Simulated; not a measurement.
Cu(acnac)(C2H2) (C7H10CuNO) was relaxed with PBE-D4 (def2-SVP) in these states: charge +1 doublet, neutral singlet. The geometries follow in no particular order.

A:

```xyz
20

Cu    0.753    1.635   -0.408
O    -0.487    0.574   -1.459
C    -0.947   -0.553   -1.048
C    -1.921   -1.243   -1.989
C    -0.639   -1.187    0.174
C     0.240   -0.701    1.179
C     0.458   -1.580    2.394
N     0.892    0.453    1.094
H    -1.615   -2.289   -2.193
H    -2.936   -1.281   -1.541
H    -1.974   -0.683   -2.941
H    -1.124   -2.154    0.367
H    -0.497   -2.012    2.753
H     0.924   -1.019    3.228
H     1.123   -2.432    2.138
H     1.480    0.635    1.914
C     1.165    3.266   -1.408
C     1.805    3.280   -0.314
H     0.814    3.611   -2.381
H     2.484    3.679    0.442
```

B:

```csv
atom,x (Å),y (Å),z (Å)
Cu1,1.688,0.216,-0.847
O2,-0.132,-0.002,-1.604
C3,-1.205,-0.141,-0.962
C4,-2.499,-0.260,-1.711
C5,-1.260,-0.184,0.496
C6,-0.165,-0.052,1.418
C7,-0.483,-0.118,2.888
N8,1.075,0.112,0.988
H9,-3.048,-1.175,-1.405
H10,-3.159,0.599,-1.464
H11,-2.312,-0.281,-2.798
H12,-2.258,-0.318,0.940
H13,-1.323,0.558,3.142
H14,0.391,0.150,3.512
H15,-0.802,-1.146,3.162
H16,1.739,0.193,1.772
C17,2.976,0.409,-2.335
C18,3.610,0.475,-1.250
H19,2.730,0.393,-3.399
H20,4.437,0.572,-0.543
```

Task: Judge from the bond lengths which geometry belongs to which state (an estimate).

Result: A is the neutral singlet (C3–C5 1.411 Å, Cu1–O2 1.941 Å, Cu1–C18 1.955 Å); B is the charge +1 doublet (C3–C5 1.459 Å, Cu1–O2 1.983 Å, Cu1–C18 1.981 Å).

The restricted singlet is unstable towards broken spin symmetry in Hartree–Fock (as tested in another run); at PBE-D4/def2-SVP this wasn't settled.

Cost: of two timed runs behind this (PBE-D4/def2-SVP relaxation; inputs of 20 atoms), the shorter took 20 s of wall time and the longer 48 s, on 4 threads of Arm Neoverse V1. Launch command: `dft run in.yaml --threads 4 --pin off --events-out ev --progress --plain --max-ram 6963MiB`. The hosts were shared, and the program was a development build.
